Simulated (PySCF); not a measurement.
Compound: C5H12GeS2.
Atom-mapped SMILES: `[CH3:1][CH:2]([CH3:3])[C@@H:4]1[CH2:5][S:6][GeH2:7][S:8]1` (hydrogens: H9, H10, H11 on C1; H12 on C2; H13, H14, H15 on C3; H16 on C4; H17, H18 on C5; H19, H20 on Ge7)

Computed with PySCF at PBE0/pcSseg-1, non-relativistic, on one gas-phase PBE0-D3(BJ)/def2-SVP geometry that isn't relaxed in the solvent. The solvent is an IEF-PCM continuum (Bondi radii, 1.10 Å for H, scaled by 1.2). The model holds no explicit solvent molecules, cavitation or dispersion. Spin–orbit coupling is left out although an atom past zinc is present.

Gas phase at PBE0/pcSseg-1: HOMO -6.88 eV, LUMO -0.17 eV, dipole 1.20 D.

Q: What does the continuum do to the energy, the frontier levels and the dipole at PBE0/pcSseg-1 in dichloromethane and acetone?

A: 
```json
{"solvent": "dichloromethane", "ε": "8.93", "E(solvent) − E(gas) (kcal/mol)": "-3.25", "polarisation term (kcal/mol)": "-3.74", "distortion of the solute (kcal/mol)": "0.49", "HOMO (eV)": "-6.88", "LUMO (eV)": "-0.13", "dipole (D)": "1.65"}
{"solvent": "acetone", "ε": "20.49", "E(solvent) − E(gas) (kcal/mol)": "-3.65", "polarisation term (kcal/mol)": "-4.28", "distortion of the solute (kcal/mol)": "0.63", "HOMO (eV)": "-6.89", "LUMO (eV)": "-0.13", "dipole (D)": "1.72"}
```

The polarisation term is half the interaction of the solute with the surface charges that it induces; the rest is the cost of distorting the solute's density. The sum is the electrostatic part of solvation alone. From dichloromethane to acetone the lowering changes by a factor 1.12, Onsager's factor (ε − 1)/(2ε + 1) by 1.10 and ε itself by 2.3.

Q: Which radius a makes the point-dipole formula ΔE = −[(ε − 1)/(2ε + 1)]·μ²/a³ give the value in acetone, with the gas-phase dipole?

A: μ = 0.470 au and |ΔE| = 0.00581 Eh give a = 1.38 Å; the farthest nucleus lies 4.14 Å from the centroid of the nuclei, so such a sphere wouldn't even hold the nuclei. The formula assumes a rigid point dipole at the centre of a sphere.

Q: Which Mulliken charges (PBE0/pcSseg-1) respond most in acetone (means over atoms taken as equivalent)?

A: 
| atoms | environment | gas (e) | solvent (e) | change |
| --- | --- | --- | --- | --- |
| S8 | sulfur bonded to C and Ge | -0.130 | -0.186 | -0.056 |
| S6 | sulfur bonded to C and Ge | -0.184 | -0.238 | -0.054 |
| H17 | methylene hydrogen | +0.164 | +0.184 | +0.020 |
| H16 | methine hydrogen | +0.169 | +0.188 | +0.019 |
| Ge7 | germanium bonded to 2 S and 2 H | +0.220 | +0.239 | +0.019 |
| H12 | methine hydrogen | +0.122 | +0.137 | +0.015 |

Q: Which Mayer bond orders change most in acetone?

A: 
```json
{"bond": "S8–C4", "length (Å)": "1.844", "gas": "1.010", "solvent": "0.987", "change": "-0.023"}
{"bond": "C5–S6", "length (Å)": "1.832", "gas": "0.984", "solvent": "0.963", "change": "-0.021"}
{"bond": "S6–Ge7", "length (Å)": "2.226", "gas": "0.998", "solvent": "0.982", "change": "-0.016"}
{"bond": "Ge7–S8", "length (Å)": "2.225", "gas": "1.003", "solvent": "0.988", "change": "-0.015"}
{"bond": "C4–C5", "length (Å)": "1.526", "gas": "0.999", "solvent": "1.006", "change": "+0.007"}
{"bond": "C4–H16", "length (Å)": "1.104", "gas": "0.918", "solvent": "0.911", "change": "-0.007"}
{"bond": "C2–C4", "length (Å)": "1.539", "gas": "0.951", "solvent": "0.956", "change": "+0.005"}
{"bond": "C5–H17", "length (Å)": "1.102", "gas": "0.926", "solvent": "0.921", "change": "-0.005"}
```

On one thread of an Arm Neoverse V1, no GPU, on a shared host, this took 53 s of wall time and 1.5 GiB of memory at its peak. This is the whole shielding run at PBE0/pcSseg-1 in acetone, SCF included.
